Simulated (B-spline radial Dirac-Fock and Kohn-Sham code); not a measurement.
# Core and valence levels of Db⁹⁰⁺

System: Db⁹⁰⁺, [Ne] 3s2 3p3 (predicted ground configuration); nuclear rms radius 5.9599 fm (A = 268).

Input of the calculation (task.json; shells as n, l, electrons):

```json
{"items": [{
  "Z": 105,
  "q": 90,
  "cfg": [[1, 0, 2], [2, 0, 2], [2, 1, 6], [3, 0, 2], [3, 1, 3]],
  "A": 268,
  "rrms": 5.9599,
  "do": ["binding"]
}]}
```

Run with: `python xray_run.py task.json out`

Method: ΔSCF Dirac-Fock with Breit, self-energy and vacuum polarisation, finite nucleus, configuration average. Computed with an atomic code on a B-spline grid. Electron correlation is not included. Energies are counted from the vacuum level. Subshells whose hole state is unreliable or did not converge are left out.

All terms are in eV, carry their sign (relaxation lowers the binding energy) and add up to the binding energy; ⟨r⟩ is the mean radius of the orbital in the initial state.

```
subshell  −ε (Koopmans)  relaxation    Breit  self-energy  vacuum polarisation  binding energy  ⟨r⟩ (bohr)
      1s       171459.9      -42.63  -756.95      -602.29               186.48        170244.5       0.011
      2s        41147.0       -7.88   -98.78      -111.57                34.16         40963.0       0.045
   2p3/2        32504.5       -7.10   -72.02       -11.46                -0.75         32413.1       0.047
      3s        16346.3       -0.84   -25.06       -29.59                 9.22         16300.0       0.113
      3p        14618.0       -0.82   -25.17        -4.96                 0.58         14587.6       0.122
```

For the deepest level, K (1s), the Breit terms make up -0.445 % of the binding energy, QED -0.244 % and orbital relaxation -0.025 %.

Going to the tabulated ground configuration of the next ion removes an electron from M2,3 (3p), computed at 14587.6 eV. NIST lists 13900 ± 300 eV as the ionisation energy of this species (theoretical), -687.60 eV from the computed value. Where a p, d or f shell is open in either ion the computed value averages over both j values and all terms, while the table refers to the lowest levels; that difference holds spin-orbit splitting (largest in heavy or highly charged ions), term energies where several electrons share open shells, and correlation, and it can reach 10 % or more.
